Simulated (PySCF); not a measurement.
This PySCF input asks for the NMR shieldings of `N#CC[C@@H]1CCOBO1`, C5H8BNO2; the geometry comes from PBE0-D3(BJ)/def2-SVP.

```python
import basis_set_exchange as bse
import numpy as np
from pyscf import gto, dft
from pyscf.prop import nmr

atoms = """
N     3.431024   -1.379045   -0.111932
C     2.722658   -0.476453    0.038030
C     1.791821    0.625676    0.226679
C     0.363192    0.148207    0.491220
C    -0.231690   -0.652533   -0.654873
C    -1.700715   -0.911022   -0.386619
O    -2.390531    0.288268   -0.100664
B    -1.734372    1.339834    0.445269
O    -0.403846    1.304812    0.748864
H     2.123121    1.244614    1.074755
H     1.800469    1.270016   -0.667504
H     0.371153   -0.476824    1.403529
H     0.311876   -1.600976   -0.784176
H    -0.120301   -0.079895   -1.592310
H    -2.184447   -1.378094   -1.257599
H    -1.821785   -1.604728    0.464319
H    -2.342736    2.353236    0.673085
"""
names = dict.fromkeys(["N", "C", "O", "B", "H"], "pcSseg-1")
basis = {el: gto.basis.parse(bse.get_basis(n, elements=[el], fmt="nwchem")) for el, n in names.items()}
mol = gto.M(atom=atoms, basis=basis, charge=0, verbose=0)
mf = dft.RKS(mol, xc="PBE0")
mf.grids.level = 2
mf.grids.alignment = dft.numint.BLKSIZE   # the property module wants whole blocks of grid points
mf.conv_tol = 1e-9
mf.kernel()

calc = nmr.RKS(mf)   # GIAO
C = mf.mo_coeff
Co = C[:, mf.mo_occ > 0]
resp = mf.gen_response(singlet=True, hermi=2)
def vind(x):   # induced exchange potential for any number of trial vectors
    d = np.einsum("pi,xij,qj->xpq", C, 2 * x.reshape(-1, C.shape[1], Co.shape[1]), Co, optimize=True)
    return np.einsum("xpq,pi,qj->xij", resp(d - d.transpose(0, 2, 1)), C, Co, optimize=True).ravel()
mo1, _ = nmr.rhf.solve_mo1(calc, with_cphf=vind)
sigma = calc.kernel(mo1)
for i, s in enumerate(sigma):   # ppm
    print("%2d %-2s %9.2f" % (i, mol.atom_pure_symbol(i), np.trace(s) / 3))
```

Problem. Give the expected output.

Solution. 
```
 0 N     -44.13
 1 C      62.67
 2 C     157.80
 3 C     115.71
 4 C     150.39
 5 C     122.14
 6 O     202.46
 7 B      76.92
 8 O     185.02
 9 H      28.61
10 H      29.28
11 H      27.32
12 H      29.13
13 H      29.86
14 H      27.20
15 H      27.25
16 H      27.15
```

These numbers come from an equivalent density-fitted implementation of the same equations, which agrees with the script to about 0.01 ppm for H and up to a few tenths of a ppm for heavy atoms, so last digits may differ.

Problem. Turn these shieldings into chemical shifts. Shifts are taken against calculated references (same method and geometry level): 15N (σ = 265.67 ppm) vs NH3; 13C (σ = 184.41 ppm), 1H (σ = 31.27 ppm) vs TMS; 17O (σ = 334.56 ppm) against H2O; 11B (σ = 100.73 ppm) against BF3·OEt2.

Solution. Averaging equivalent atoms: N 0: 309.8; C 1: 121.7; C 3: 68.7; C 5: 62.3; C 4: 34.0; C 2: 26.6; O 8: 149.5; O 6: 132.1; B 7: 23.8; H 16: 4.12; H 14: 4.07; H 15: 4.02; H 11: 3.94; H 9: 2.66; H 12: 2.13; H 10: 1.99; H 13: 1.41 ppm. Experimental scales use liquid or dissolved standards, which lie at an offset from isolated NH3 (liquid NH3: subtract about 20 ppm) and H2O (liquid H2O: subtract about 36 ppm). Unscaled 15N shifts of sp2 nitrogen come out 20 to 40 ppm too high even then.

Size and cost of the density-fitted run: 193 basis functions, 36 s wall time on 1 thread of an Arm Neoverse V1, shared host; peak memory 0.93 GiB.
